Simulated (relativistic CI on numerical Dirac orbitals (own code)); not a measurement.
Radial Dirac CI calculation of Pt XIV.

Command:

```sh
python run_levels.py task.json out
```

Input:

```
atom Pt  Z=78  charge=13  electrons=65
nucleus A=195  rms_radius_fm=5.4270
hamiltonian dirac-coulomb  breit=on  qed=on  c_scale=2
orbitals kli  potential=per-configuration
slater_scale 1
correlation none
mixing on
grid step=0.0125 r_max=14.4
scf mixing=0.4 start=green max_iterations=150 tolerance=2e-08 node_fill=0.05
configurations
  [Kr] 4d10 4f14 5s2 5p3
end
```

Output:

```
SCF 1: [Kr] 4d10 4f14 5s2 5p3
 iter      energy (Ha)   residual   last orbital (Ha)
    1    -17335.473129   5.72e+00    -19.24252
    2    -17491.586739   2.37e+00    -13.97417
    3    -17517.593493   4.49e-01    -10.77096
    4    -17519.221987   4.29e-01    -10.90848
    5    -17519.972841   4.82e-02    -10.41572
    6    -17519.978386   3.91e-03    -10.39000
    7    -17519.978993   2.64e-03    -10.38199
    8    -17519.979375   3.18e-04    -10.38354
    9    -17519.979443   5.24e-05    -10.38373
   10    -17519.979437   3.87e-06    -10.38367
   11    -17519.979437   8.60e-07    -10.38367
   12    -17519.979437   7.43e-10    -10.38367
orbital energies (Ha): 4p3/2 -27.3675  4d3/2 -20.9858  4d5/2 -20.8333  4f5/2 -12.3772  4f7/2 -12.3426  5s -11.7917  5p1/2 -10.5335  5p3/2 -10.3837
configuration averages (Ha): Dirac-Coulomb, Breit, QED
  5p3                         -17519.979437    4.796553    8.126432
levels: no., configuration, term, J, E (cm-1), weight
   1 5p3                    4S*  3/2              0.0  0.86
   2 5p3                    2D*  3/2          35341.9  0.75
   3 5p3                    2D*  5/2          46221.3  1.00
   4 5p3                    2P*  1/2          71715.6  1.00
   5 5p3                    2P*  3/2          90527.4  0.73
lowest total energy -17507.267009 Ha
end: converged
```

Against the reference input this run has: speed of light × 2. The reference run ends at -18347.962250 Ha with Breit and QED terms. With a changed speed of light or nuclear radius the levels are not those of the real ion, and the QED model is not rescaled.
